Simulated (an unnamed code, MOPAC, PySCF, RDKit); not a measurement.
Noncovalent pair: C2H4 (SMILES C=C) (first 6 atoms) with H4OSi (SMILES O[SiH3]); geometry from B3LYP-D3(BJ)/def2-TZVP.
(charge 0, multiplicity 1):
```xyz
12

C     -0.355    -0.469    -0.018
C      0.466     0.570     0.003
H     -1.165    -0.539    -0.735
H     -0.247    -1.284     0.686
H      1.272     0.636     0.723
H      0.367     1.394    -0.694
O      0.694    -0.962     3.166
Si    -0.319     0.231     3.707
H      1.566    -1.030     3.562
H     -0.420     0.200     5.189
H     -1.636    -0.042     3.105
H      0.154     1.578     3.308
```

Counterpoise-corrected where a basis set is named; no monomer relaxation. Rows marked so take none. RDKit's UFF carries no charges.

Cores are frozen in the correlated methods. CBS(a, b) extrapolates the correlation energy as X⁻³ and adds the Hartree–Fock energy of set b. Rows in 6-31G* carry no dispersion term and start afresh at each structure (6-31G* with six Cartesian d functions). The state reached by AM1 isn't checked.

The values were computed with the unnamed code with Gaussian orbitals; MOPAC for AM1 (differences of heats of formation); PySCF for 6-31G* rows, the dispersion terms; RDKit for the force fields. Values without a source in brackets are computed.

| level | interaction energy (kJ/mol) |
|---|---|
| UFF | -5.2 |
| AM1 | 1.9 |
| PBE/def2-TZVPPD | -1.9 |
| PBE-D3(BJ)/def2-TZVPPD | -8.1 |
| BP86/6-31G* (no counterpoise) | -0.9 |
| B3LYP-D3(BJ)/def2-TZVPPD | -8.3 |
| M06-2X/6-31G* (no counterpoise) | [?] |
| CAM-B3LYP-D4/def2-TZVPPD | -8.0 |
| MP2/CBS(aug-cc-pV(D+d)Z, aug-cc-pV(T+d)Z) + ΔCCSD(T)/aug-cc-pV(D+d)Z | [?] |

Complete the blanks.


- M06-2X/6-31G* (no counterpoise), interaction energy (kJ/mol): -12.8
- MP2/CBS(aug-cc-pV(D+d)Z, aug-cc-pV(T+d)Z) + ΔCCSD(T)/aug-cc-pV(D+d)Z, interaction energy (kJ/mol): -7.3
